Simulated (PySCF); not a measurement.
methoxycyclobutane (C5H10O), SMILES C1CCC1OC. Atoms are numbered in the order given.

```xyz
16

C      2.1942     0.8277    -0.0638
O      1.3154    -0.1628     0.4001
C     -0.0310     0.2092     0.3439
C     -0.7494     0.2420    -1.0332
C     -1.9588    -0.4488    -0.3516
C     -1.0182    -0.8741     0.8051
H      2.1121     1.7628     0.5275
H      3.2195     0.4417     0.0317
H      2.0135     1.0832    -1.1268
H     -0.1906     1.1635     0.8888
H     -0.2374    -0.4369    -1.7330
H     -0.9099     1.2149    -1.5220
H     -2.4655    -1.2482    -0.9115
H     -2.7171     0.2783    -0.0226
H     -1.3929    -0.8271     1.8384
H     -0.5749    -1.8656     0.6265
```

Geometry: B3LYP-D3(BJ)/def2-SVP. Other conformers were not sampled.

Level of theory: PBE/def2-TZVP (PySCF).

Atomic charges (e):

```csv
atom,Löwdin,Mulliken,meta-Löwdin,IAO
C1,-0.38,-0.22,-0.14,…
O2,0.19,-0.23,-0.36,-0.37
C3,-0.34,0.02,0.12,0.09
C4,-0.24,-0.17,-0.24,-0.30
C5,-0.25,-0.19,-0.21,-0.27
C6,-0.22,-0.13,-0.22,-0.28
H7,0.10,0.10,0.09,…
H8,0.11,0.13,0.13,…
H9,0.10,0.11,0.10,…
H10,0.13,0.03,0.08,…
H11,0.14,0.08,0.11,…
H12,0.12,0.10,0.11,…
H13,0.12,0.10,0.11,0.14
H14,0.13,0.09,0.11,0.14
H15,0.12,0.10,0.11,…
H16,0.14,0.09,0.12,…
```

Task: Fill in the missing entries. (An estimate is asked for; the answer gives what the named calculation found.)

Result: 
- C1, IAO: -0.22
- H7, IAO: 0.12
- H8, IAO: 0.16
- H9, IAO: 0.12
- H10, IAO: 0.11
- H11, IAO: 0.14
- H12, IAO: 0.13
- H15, IAO: 0.14
- H16, IAO: 0.15

Task: Give the Mayer and Wiberg (Löwdin basis) orders of the bonds. (Estimate from the structure and the level; the computed values follow.)

Result: 
| bond | Mayer | Wiberg |
|---|---|---|
| C1–O2 | 1.01 | 1.53 |
| O2–C3 | 1.14 | 1.49 |
| C3–C4 | 1.02 | 1.13 |
| C4–C5 | 1.06 | 1.18 |
| C3–C6 | 1.01 | 1.15 |
| C5–C6 | 1.03 | 1.17 |
| C1–H7 | 0.96 | 0.93 |
| C1–H8 | 0.97 | 0.93 |
| C1–H9 | 0.96 | 0.93 |
| C3–H10 | 0.95 | 0.82 |
| C4–H11 | 0.92 | 0.85 |
| C4–H12 | 0.94 | 0.88 |
| C5–H13 | 0.94 | 0.88 |
| C5–H14 | 0.94 | 0.86 |
| C6–H15 | 0.94 | 0.88 |
| C6–H16 | 0.93 | 0.85 |
